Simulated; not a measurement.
A set of 12 reactions (ligand exchange), with CCSD(T)/CBS values in kJ/mol:

```json
{"reaction": "`CB(O)[SiH2]I` + HCl → `Cl[SiH2]I` + `CBO`", "ΔE": "-108.9"}
{"reaction": "`N[SiH2]N[SiH](N)O` + HBr → `N[SiH](O)Br` + `N[SiH2]N`", "ΔE": "-18.2"}
{"reaction": "`[AlH2][O][SnH2][SiH3]` + CH₃NH₂ → `C[NH][SnH2][SiH3]` + `[OH][AlH2]`", "ΔE": "42.8"}
{"reaction": "`C=N[SiH](C)[SiH3]` + HI → `C[SiH]([SiH3])I` + `C=N`", "ΔE": "-64.8"}
{"reaction": "`O[SiH](O)O[Si](O)(F)F` + CH₃OH → `CO[Si](O)(F)F` + `O[SiH](O)O`", "ΔE": "22.6"}
{"reaction": "`F[SiH2][GeH2][SiH3]` + CH₃SH → `C[S][GeH2][SiH3]` + `F[SiH3]`", "ΔE": "-31.1"}
{"reaction": "`C[Si](O)(O)[SiH3]` + HBr → `C[Si](O)(O)Br` + SiH₄", "ΔE": "-131.7"}
{"reaction": "`C#C[BH][ZnH]` + `OCF` → `FC[O][ZnH]` + `BC#C`", "ΔE": "-83.6"}
{"reaction": "`[CH3][AlH][TeH]` + `O[SiH2][SiH3]` → `[CH3][AlH][O][SiH2][SiH3]` + H₂Te", "ΔE": "-39.2"}
{"reaction": "`[NH]=[Nb]([NH2])([NH2])[Cl]` + H–F → `[NH]=[Nb]([NH2])([F])[Cl]` + NH₃", "ΔE": "-77.4"}
{"reaction": "`C[O][In]([CH3])[NH2]` + HCl → `C[O][In]([CH3])[Cl]` + NH₃", "ΔE": "-118.6"}
{"reaction": "`FBBF` + HCl → `FBBCl` + H–F", "ΔE": "32.4"}
```

Gas-phase electronic energies from the program, PBE0-D4/def2-TZVP geometries. CCSD(T)/CBS adds triple-zeta CCSD(T) − MP2 to the extrapolated MP2 energy (def2 sets, frozen cores). This one scheme is used for every species. Functionals use def2-TZVPP. B3LYP here is the variant with VWN-RPA as its local correlation; programs differ in this. def2 core potentials past Kr. For Br, Ge, I, In, Nb, Sn, Te outer-core shells are correlated without core-valence functions, which leaves a few kJ/mol of doubt a bond. Scalar relativity is left out up to krypton. Each species was taken in one conformer, which may not be the lowest.

Task: Give the mean, mean absolute and largest difference (level minus CCSD(T)/CBS, kJ/mol) for: PBE-D4, ωB97M-V, B2PLYP, PBE, r2SCAN, PBE0, B3LYP, HF/def2-TZVPP, CCSD/def2-TZVPP, HF/def2-QZVPP, MP2/def2-QZVPP, SCS-MP2/def2-QZVPP, MP2/CBS(def2), CCSD/CBS(def2). (Estimate.)

Result: The calculation gave: 
| level | mean | mean absolute | largest |
| --- | --- | --- | --- |
| PBE-D4 | 4.0 | 7.3 | 18.7 |
| ωB97M-V | -1.0 | 4.4 | -12.5 |
| B2PLYP | -1.2 | 4.5 | -12.1 |
| PBE | 3.1 | 8.6 | 18.9 |
| r2SCAN | -1.0 | 4.2 | -18.0 |
| PBE0 | 1.5 | 6.5 | 16.0 |
| B3LYP | -0.4 | 7.1 | -18.3 |
| HF/def2-TZVPP | -6.7 | 13.0 | -21.4 |
| CCSD/def2-TZVPP | 1.0 | 3.2 | 8.7 |
| HF/def2-QZVPP | -6.9 | 13.7 | -21.0 |
| MP2/def2-QZVPP | -2.9 | 4.0 | -10.0 |
| SCS-MP2/def2-QZVPP | -2.9 | 4.0 | -8.9 |
| MP2/CBS(def2) | -3.6 | 5.4 | -11.5 |
| CCSD/CBS(def2) | -0.7 | 1.7 | -3.0 |

The largest T1 diagnostic in the set is 0.020, for `[NH]=[Nb]([NH2])([NH2])[Cl]` (customary mark 0.02).

CCSD(T)/CBS is a level of theory with its own doubt, and the functionals carry their triple-zeta basis error, so these figures describe this set and don't rank the functionals.

Wall-clock times of runs on species here (2 to 15 atoms): PBE-D4/def2-TZVPP single point (43 runs), 0.2 to 12 s each on 2 to 4 threads, plus one NVIDIA H100 GPU for 4 of the runs; wB97M-V/def2-TZVPP single point (43 runs), 0.55 to 26 s each on 2 to 4 threads, plus one NVIDIA H100 GPU for 4 of the runs; CCSD(T)/def2-QZVPP single point (13 runs), 0.75 to 87 s each on 2 to 4 threads, plus one NVIDIA H100 GPU for one of the runs; PBE0-D4/def2-TZVP relaxation (43 runs), 0.65 s to 2.4 min each on 2 to 4 threads, plus one NVIDIA H100 GPU for 5 of the runs. They ran on various AMD EPYC, Arm Neoverse and Intel Xeon processors (where recorded). Some hosts and some GPUs were shared, so the times are rough. The program was a development build.
